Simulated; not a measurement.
Species: Ti4+. Configuration: [Ar]. All-electron calculation, scalar-relativistic Kohn-Sham, PBE, spin-polarised, spherical densities, finite nucleus; Fermi nuclear charge, rms radius 3.5921 fm. Program: a radial shooting solver on a logarithmic mesh with Libxc functionals.

X-ray form factor f0, the Fourier transform of the density (f0(0) = 18):

sin(theta)/lambda (1/angstrom),f0 (electrons)
0.05,17.810
0.1,17.261
0.15,16.416
0.2,15.363
0.25,14.198
0.3,13.014
0.4,10.856
0.5,9.195
0.6,8.040
0.8,6.677
1,5.758
1.25,4.675
1.5,3.682
2,2.304

Run time: the calculation behind this took 0.15 s of wall time on one thread (processor not recorded).
